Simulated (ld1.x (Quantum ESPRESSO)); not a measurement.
**Pseudopotential generation for scandium (Sc): PAW, PBE, scalar-relativistic.**

* Element: Sc
* Generator: ld1.x (Quantum ESPRESSO) 7.5
* Type: PAW
* Functional: PBE
* Relativity: scalar-relativistic
* Frozen core: [Ar]
* Valence charge: 3
* Reference configuration: 3d1 4s1 4p1
* Partial waves: 4s (bound): rcut 2.45, rcutus 2.80 bohr; 4s channel at 2.1 Ry: rcut 2.45, rcutus 2.80 bohr; 4p (bound): rcut 3.20, rcutus 3.45 bohr; 4p channel at 0.35 Ry: rcut 3.20, rcutus 3.45 bohr; 3d (bound): rcut 2.35, rcutus 3.00 bohr; 3d channel at 2.25 Ry: rcut 2.35, rcutus 3.00 bohr; 4f channel at 0.2 Ry: rcut 2.35, rcutus 3.05 bohr; 4f channel at 2.15 Ry: rcut 2.35, rcutus 3.05 bohr
* Local potential: all-electron potential smoothed inside 2.20 bohr (lloc = -1)
* Core correction: Bessel-smoothed model core, default radius (core density twice the valence density)
* Augmentation charge: PSQ, inside the norm-conserving radii

All-electron outer shells of the reference configuration (PBE, scalar-relativistic, ld1.x):

```
shell  level (eV)  outermost node (bohr)  outermost maximum (bohr)
   3s      -56.33                   0.42                      0.92
   3p      -34.91                   0.39                      0.97
   4s       -4.87                   1.32                      3.06
   3d       -4.37                      –                      1.10
   4p       -2.03                   1.49                      3.98
```

**Question.** Is a potential produced?

**Answer.** No. ld1.x (Quantum ESPRESSO) 7.5 stopped with "new_paw_hamiltonian: negative rho": the pseudo-density turned negative during the self-consistent test, most likely because a state had been found with a wrong node count and its wave set to zero before. Before that it printed "Warning: n=1, l=0 expected 0 nodes, found 1".

Run time: the calculation behind this lasted 0.61 s of wall time on one thread (processor not recorded).
